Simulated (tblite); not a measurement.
Species: C₈H₁₄N₂.
Atom-mapped SMILES: `[CH3:1][c:2]1[cH:3][n:4][n:5]([CH3:6])[c:7]1[CH:8]([CH3:9])[CH3:10]` (hydrogens: H11, H12, H13 on C1; H14 on C3; H15, H16, H17 on C6; H18 on C8; H19, H20, H21 on C9; H22, H23, H24 on C10)

Structure optimised with GFN2-xTB, isolated species.

Question: Give the optimised bond lengths and angles.

Answer: 
```csv
bond,length (Å)
C1–C2,1.491
C2–C3,1.403
C3–N4,1.318
N4–N5,1.330
N5–C6,1.435
N5–C7,1.358
C7–C8,1.497
"C8–C9, C8–C10",1.531
C2–C7,1.388
"C1–H11, C1–H12, C1–H13",1.089
C3–H14,1.072
"C6–H15, C6–H16, C6–H17",1.091
C8–H18,1.095
C9–H19 and 5 like bonds,1.087
```

Bonds in one row agree within 0.01 Å and their mean is given. A selection of angles:
```csv
angle,degrees
C1–C2–C3,125.6
C1–C2–C7,130.0
C3–C2–C7,104.4
C2–C3–N4,111.4
C3–N4–N5,106.0
N4–N5–C6,119.0
N4–N5–C7,112.1
C6–N5–C7,128.9
N5–C7–C8,122.0
C2–C7–N5,106.2
C2–C7–C8,131.8
C7–C8–C9,110.3
C7–C8–C10,111.7
C9–C8–C10,110.9
```

Torsions: N5–C7–C8–C9 -105° (anticlinal). The mirror-image conformer, all signs reversed, is as good.

N5 (pyrrole-type nitrogen) is planar (angles 128.9°, 119.0° and 112.1°, sum 360.0°, 0.00 Å off the plane of its three neighbours). The 3 C–N bonds span 1.318 Å (C3–N4, aromatic) to 1.435 Å (N5–C6, drawn single), a spread of 0.117 Å. The 5-membered ring C2–C3–N4–N5–C7 has internal angles of 104.4° to 112.1° (sum 540°, against 540° for a flat polygon); it is planar, 0.00 Å rms from its mean plane, widest ring torsion 0°. The C–C distances run from 1.388 Å (C2–C7, aromatic) to 1.532 Å (C8–C9, drawn single), a spread of 0.144 Å. Of the pairs four or more bonds apart, C6···H18 is among the closest relative to their van der Waals radii: 2.58 Å, 89 % of the sum of Bondi's values.

Point group: C1 (no symmetry element, even within 0.4 Å). Its GFN2-xTB frequencies are all real (lowest 43 cm⁻¹). The numbers are those of one conformer.

Run on one thread of an Arm Neoverse N1, no GPU, shared host. That covers the optimisation of the geometry.

The numbers are calculated, not measured.
